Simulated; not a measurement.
Nudged elastic band run: GeH3N

input.yaml

```yaml
crystal:
  periodic: [false, false, false]
  atoms:
    - { symbol: "N", position_ang: [-0.083941, -0.598793, 0.096639] }
    - { symbol: Ge, position_ang: [0.989079, 0.854821, 0.260772] }
    - { symbol: H, position_ang: [0.18432, -1.504018, 0.469002] }
    - { symbol: H, position_ang: [-0.991839, -0.626054, -0.35542] }
    - { symbol: H, position_ang: [-0.047618, 1.800343, -0.512294] }
basis:
  gaussian: { orbitals: def2-SVP }
hamiltonian:
  xc: pbe0
neb:
  order_check: false
  images: 5
  f_tol: 0.05
  max_iterations: 60
  final_atoms:
    - { symbol: "N", position_ang: [-0.18857725, -0.12640131, 0.00918796] }
    - { symbol: Ge, position_ang: [1.86857372, 0.7214201, -0.10835993] }
    - { symbol: H, position_ang: [-0.34042597, -0.80511124, 0.75472293] }
    - { symbol: H, position_ang: [-0.48246978, -0.53161119, -0.87902475] }
    - { symbol: H, position_ang: [-0.80709972, 0.66800264, 0.1821728] }
  initial_path:
    images:
      - { positions_ang: [[-0.083941, -0.598793, 0.096639], [0.989079, 0.854821, 0.260772], [0.18432, -1.504018, 0.469002], [-0.991839, -0.626054, -0.35542], [-0.047618, 1.800343, -0.512294]] }
      - { positions_ang: [[-0.14751455, -0.50081643, 0.14253991], [1.03273212, 0.86032977, 0.12120347], [0.14296918, -1.38169949, 0.50311978], [-0.88546365, -0.58290034, -0.47148304], [-0.09272209, 1.53138549, -0.33668111]] }
      - { positions_ang: [[-0.21108811, -0.40283987, 0.18844081], [1.07638523, 0.86583854, -0.01836506], [0.10161835, -1.25938097, 0.53723755], [-0.77908831, -0.53974669, -0.58754608], [-0.13782617, 1.26242798, -0.16106823]] }
      - { positions_ang: [[-0.27466166, -0.3048633, 0.23434172], [1.12003835, 0.87134731, -0.15793359], [0.06026753, -1.13706246, 0.57135533], [-0.67271296, -0.49659303, -0.70360912], [-0.18293026, 0.99347047, 0.01454466]] }
      - { positions_ang: [[-0.24596686, -0.24537597, 0.15929047], [1.36955014, 0.82137158, -0.14140904], [-0.07329697, -1.02641205, 0.63247786], [-0.60929857, -0.50826575, -0.762081], [-0.39098674, 0.88498119, 0.07042071]] }
      - { positions_ang: [[-0.21727205, -0.18588864, 0.08423921], [1.61906193, 0.77139584, -0.12488448], [-0.20686147, -0.91576165, 0.69360039], [-0.54588417, -0.51993847, -0.82055288], [-0.59904323, 0.77649192, 0.12629675]] }
      - { positions_ang: [[-0.18857725, -0.12640131, 0.00918796], [1.86857372, 0.7214201, -0.10835993], [-0.34042597, -0.80511124, 0.75472293], [-0.48246978, -0.53161119, -0.87902475], [-0.80709972, 0.66800264, 0.1821728]] }
```

Run as:

```bash
$ dft run input.yaml --threads 1 --pin off --max-ram 2048MiB --backend cpu --events-out ev --progress --plain --runs-dir out
```

Output, in part (warnings, iteration lines, the closing report on the highest movable image, with atoms numbered from 0):

```
NEB end point (image 0): max|allowed force component| = 1.147e-2 eV/Å (the criterion of neb.relax_end_points is 1.000e-2)
NEB end point (image 6): max|allowed force component| = 1.441e-2 eV/Å (the criterion of neb.relax_end_points is 1.000e-2)
NEB iter   1: max|band force component| = 7.730e0 eV/Å  barrier→ = 4.3068 eV  barrier← = 2.0147 eV  Δτ_max = 0.1236 Å  (384 SCF iters)
NEB iter   2: max|band force component| = 2.701e0 eV/Å  barrier→ = 3.1833 eV  barrier← = 0.8912 eV  Δτ_max = 0.1586 Å  (187 SCF iters)
NEB iter   3: max|band force component| = 1.282e0 eV/Å  barrier→ = 3.0722 eV  barrier← = 0.7801 eV  Δτ_max = 0.0861 Å  (162 SCF iters)
NEB iter   4: max|band force component| = 6.058e-1 eV/Å  barrier→ = 3.0371 eV  barrier← = 0.7450 eV  CI = image 4  Δτ_max = 0.0778 Å  (166 SCF iters)
NEB iter   5: max|band force component| = 4.152e-1 eV/Å  barrier→ = 3.0974 eV  barrier← = 0.8053 eV  CI = image 4  Δτ_max = 0.0586 Å  (184 SCF iters)
NEB iter   6: max|band force component| = 9.528e-2 eV/Å  barrier→ = 3.0966 eV  barrier← = 0.8045 eV  CI = image 4  Δτ_max = 0.0099 Å  (146 SCF iters)
NEB iter   7: max|band force component| = 3.287e-2 eV/Å  barrier→ = 3.0963 eV  barrier← = 0.8042 eV  CI = image 4  Δτ_max = 0.0000 Å  (325 SCF iters)
Total energy: -58036.49495155 eV, -2132.8018509204 hartree
Atom 0 at    -0.117617    -0.338865     0.039131 Å, force     0.005564    -0.042207     0.009501 eV/Å
Atom 1 at     1.432731     0.982128    -0.099533 Å, force    -0.004905    -0.006240     0.000230 eV/Å
Atom 2 at    -0.165437    -1.105947     0.720510 Å, force     0.004357     0.018335    -0.008708 eV/Å
Atom 3 at    -0.767759    -0.510087    -0.724925 Å, force     0.002766     0.006718    -0.001522 eV/Å
Atom 4 at    -0.331917     0.899071     0.023515 Å, force    -0.007782     0.023394     0.000499 eV/Å
Dipole moment:    -0.405020    -0.388674    -0.001220 e Å
```

The forces met the threshold. Neighbouring images differ by up to 1.3 eV, so the band resolves the path poorly. A vibrational analysis at the climbing image gives one clearly imaginary mode, 1494i cm⁻¹: a first-order saddle point. The orbitals stay closed-shell, which can raise the energy where a bond breaks towards radicals; this wasn't checked here.

Final band (atoms are numbered from 1 in the order of the input):

```tsv
image	path coordinate (Å)	energy (eV)	Ge2–H5 (Å)	N1–H5 (Å)
0	0.00	0.00	1.60	2.48
1	0.39	0.19	1.59	2.28
2	0.78	0.85	1.57	2.01
3	1.17	2.14	1.61	1.65
4	1.56	3.10	1.77	1.26
5	2.01	2.52	2.21	1.03
6	2.47	2.29	2.69	1.02
```

Time of the run: 61 s on 1 thread of Arm Neoverse V2 (shared host), peak memory 0.22 GiB.
